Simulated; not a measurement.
Geometry (Å), basis def2-TZVPD:
```xyz
6

C      1.24890     0.11989     0.43704
C      0.09848     0.00945     0.03446
C     -1.16217    -0.11157    -0.40669
H      2.25841     0.21680     0.79032
H     -1.65635     0.71687    -0.91201
H     -1.71331    -1.04035    -0.26719
```

Output of a run of the program:

```
Functional definition: r2SCAN0
integrals: 0.03 GiB planned
675 factors; their error is unknown
mean field: 0.44 GiB planned
mean field evaluation 1: about -3140.5825 eV, gradient 5.1e1 eV
mean field evaluation 2: about -3141.0675 eV, gradient 4.6e1 eV
mean field evaluation 4: about -3146.4567 eV, gradient 5.4e0 eV
mean field evaluation 8: about -3146.5407 eV, gradient 1.5e-1 eV
mean field evaluation 16: about -3146.5298 eV, gradient 1.5e-4 eV
mean field -3146.52982548 eV, -115.6328382920 hartree, gradient 2.1e-5 eV, S^2 0.000000; 0 other end points of the search recorded, 0 dependent functions left out
the calculation of the forces begins
reference -3146.52983270 eV, -115.6328385572 hartree; 10, 10 occupied and 128, 128 virtual orbitals, 675 factors
Total energy: -3146.52983270 eV, -115.6328385572 hartree
Atom 0 at     1.248899     0.119892     0.437045 Å, force    -0.346688    -0.033281    -0.121321 eV/Å
Atom 1 at     0.098480     0.009454     0.034463 Å, force     0.123755     0.011880     0.043307 eV/Å
Atom 2 at    -1.162170    -0.111567    -0.406695 Å, force     0.170687     0.016386     0.059731 eV/Å
Atom 3 at     2.258405     0.216804     0.790316 Å, force    -0.096025    -0.009218    -0.033603 eV/Å
Atom 4 at    -1.656351     0.716870    -0.912005 Å, force     0.071609    -0.070834     0.054547 eV/Å
Atom 5 at    -1.713310    -1.040352    -0.267188 Å, force     0.076662     0.085068    -0.002661 eV/Å
Dipole moment:    -0.094086    -0.009032    -0.032925 e Å
```

Task: Write an input that produces this run.

Result: Several could match; the one computed here: 
Input:
```yaml
crystal:
  periodic: [false, false, false]
  atoms:
    - {symbol: C, position_ang: [1.24889928, 0.11989250, 0.43704499]}
    - {symbol: C, position_ang: [0.09848013, 0.00945395, 0.03446254]}
    - {symbol: C, position_ang: [-1.16217014, -0.11156663, -0.40669463]}
    - {symbol: H, position_ang: [2.25840526, 0.21680359, 0.79031569]}
    - {symbol: H, position_ang: [-1.65635077, 0.71686991, -0.91200534]}
    - {symbol: H, position_ang: [-1.71331014, -1.04035242, -0.26718776]}
basis:
  gaussian:
    orbitals: def2-TZVPD
hamiltonian:
  xc: {name: r2SCAN0}
total_charge: 1
output: {forces: true}
```
